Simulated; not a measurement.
The numbers below are computed, except where a source is named.
Effect of the nuclear size on the lawrencium ion Lr50+, [Kr] 4d10 4f7. Level of theory: Dirac Kohn-Sham, PBE, spin-unpolarised, spherical densities, finite nucleus; open shells are shared between the two j in proportion to 2j + 1; Fermi nuclear charge, rms radius 5.95 fm (a radial shooting solver on a logarithmic mesh with Libxc functionals). The rms radius is varied about that value; shifts are against it.

| rms radius (fm) | total energy shift (eV) | density at nucleus (e/bohr^3) | 1s1/2 shift (meV) | 2s1/2 shift (meV) | 4s1/2 shift (meV) | 4p1/2 shift (meV) | 4f7/2 shift (meV) | 5s1/2 (empty) shift (meV) | 5p1/2 (empty) shift (meV) |
|---|---|---|---|---|---|---|---|---|---|
| 4.8226 | -381 | 1.835e+07 | -142000 | -27200 | -2030 | -271 | 43.2 | -781 | -108 |
| 5.6908 | -88.4 | 1.622e+07 | -33000 | -6300 | -471 | -63.2 | 10.0 | -181 | -25.2 |
| 5.9465 | 0 | 1.57e+07 | 0.000 | 0.000 | 0.000 | 0.000 | 0.000 | 0.000 | 0.000 |
| 6.1784 | 81.0 | 1.526e+07 | 30200 | 5780 | 432 | 58.0 | -9.21 | 166 | 23.1 |
| 6.8385 | 316 | 1.414e+07 | 118000 | 22500 | 1680 | 227 | -35.9 | 647 | 90.4 |

Slopes of the eigenvalues against <r^2> in GHz/fm^2, as finite differences over the two radii next to the reference (eigenvalue slopes, not the field-shift constants of lines): 1s1/2 2640000, 2s1/2 505000, 4s1/2 37700, 4p1/2 5070, 4f7/2 -804, 5s1/2 (empty) 14500, 5p1/2 (empty) 2020.

Cost: 5 timed runs behind this took 0.18 to 0.19 s of wall time each (median 0.18 s), on one thread (processor not recorded).
